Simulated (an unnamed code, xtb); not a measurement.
One start, two levels: CrO2F2, start shape: square pyramidal with the centre at the apex.

```xyz
5

Cr     0.2219     0.4064     0.4567
F     -0.1313     1.1783    -1.3318
F     -1.7404     0.1675     0.3497
O      0.0677    -1.3519     1.0540
O      1.5822    -0.4004    -0.5287
```
Charge 0, spin multiplicity 1.

With GFN2-xTB (xtb 6.7.1) the first stationary point (minimum) lies 6.24 eV below the start; it rearranges (formed O4–O5), and the centre is four-coordinate with largest angles of 153° and 153°, trans F/O, F/O, with a short O···O contact of 1.34 Å; point group C2v.

What does PBE0-D3(BJ)/def2-TZVP, restricted in the unnamed code give from the same start?

A different structure: the first stationary point (first-order saddle, 304i cm⁻¹; Cs, four-coordinate with largest angles of 166° and 166°, trans F/O, F/O, probably held by the symmetry of the start) lies 5.17 eV below the start; after following the imaginary mode down by a further 4.18 eV, the intended bonds are there, in a shape that is tetrahedral; point group C2v.
Bonds (Å): Cr1–F2 1.699, Cr1–F3 1.699, Cr1–O4 1.535, Cr1–O5 1.535; angles (°): F2–Cr1–F3 109.8, F2–Cr1–O4 109.7, F2–Cr1–O5 109.7, F3–Cr1–O4 109.7, F3–Cr1–O5 109.7, O4–Cr1–O5 108.3.  Bonds are judged by distance (1.2 times the sum of covalent radii, 1.32 for bridging hydrogen, 1.5 where pieces are held stiffly; atoms across a flat four-ring of two O, N, S or halogen bridges, and doubly bridged s-block atoms, are not joined).
